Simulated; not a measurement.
Results of a calculation; reference values are marked as such.
Th8+, 82 electrons, occupied as [Hg] 6p2 (the NIST ground configuration). Code: a radial shooting solver on a logarithmic mesh with Libxc functionals. Model: scalar-relativistic Kohn-Sham, PBEsol, spin-unpolarised, spherical densities, point nucleus.

Unscreened Slater integrals over Kohn-Sham orbitals (hartree).

F0(6p,6p): 0.54184
F2(6p,6p): 0.29981
F0(6p,6s): 0.57641
G1(6p,6s): 0.37088
F0(6p,5d): 0.64653
F2(6p,5d): 0.23754
G1(6p,5d): 0.074456
G3(6p,5d): 0.072271
F0(6p,5p): 0.66331
F2(6p,5p): 0.20821
G0(6p,5p): 0.038198
G2(6p,5p): 0.053190
F0(6s,6s): 0.62327
F0(6s,5d): 0.72341
G2(6s,5d): 0.13310
F0(6s,5p): 0.74592
G1(6s,5p): 0.070604
F0(5d,5d): 0.98074
F2(5d,5d): 0.52211
F4(5d,5d): 0.35597
F0(5d,5p): 1.0526
F2(5d,5p): 0.55132
G1(5d,5p): 0.68662
G3(5d,5p): 0.43336
F0(5p,5p): 1.1481
F2(5p,5p): 0.62061

Derived for the open shells (J is the average intra-shell exchange parameter used in DFT+U). 6p: J = F2/5 = 0.05996 hartree.

Run time: the run behind this took 5.5 s of wall time on one thread (processor not recorded).
